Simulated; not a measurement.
Effect of the nuclear size on neutral moscovium, [Rn] 5f14 6d10 7s2 7p3. Method: Dirac Kohn-Sham, exchange-only LDA, spin-unpolarised, spherical densities, finite nucleus; open shells fill j = l - 1/2 first; Fermi nuclear charge, rms radius 6.1 fm; computed with a radial shooting solver on a logarithmic mesh with Libxc functionals. The rms radius is varied about that value; shifts are against it.

| rms radius (fm) | total energy shift (eV) | density at nucleus (e/bohr^3) | 1s1/2 shift (meV) | 2s1/2 shift (meV) | 6s1/2 shift (meV) | 6p1/2 shift (meV) | 7s1/2 shift (meV) | 7p1/2 shift (meV) | 7p3/2 shift (meV) |
|---|---|---|---|---|---|---|---|---|---|
| 5.4566 | -733 | 5.13e+07 | -256000 | -56800 | -305 | -47.4 | -40.5 | -1.73 | 2.27 |
| 5.7862 | -360 | 4.838e+07 | -126000 | -27800 | -150 | -23.3 | -19.9 | -0.852 | 1.11 |
| 6.1036 | 0 | 4.587e+07 | 0.000 | 0.000 | 0.000 | 0.000 | 0.000 | 0.000 | 0.000 |
| 6.6346 | 602 | 4.221e+07 | 211000 | 46500 | 250 | 39.2 | 33.2 | 1.44 | -1.87 |
| 7.5257 | 1610 | 3.721e+07 | 565000 | 124000 | 669 | 106 | 88.6 | 3.88 | -5.03 |

Slopes of the eigenvalues against <r^2> in GHz/fm^2, as finite differences over the two radii next to the reference (eigenvalue slopes, not the field-shift constants of lines): 1s1/2 7720000, 2s1/2 1710000, 6s1/2 9170, 6p1/2 1430, 7s1/2 1220, 7p1/2 52.5, 7p3/2 -68.5.

Time and hardware: 5 timed runs behind this needed 0.26 s of wall time each, on one thread (processor not recorded).
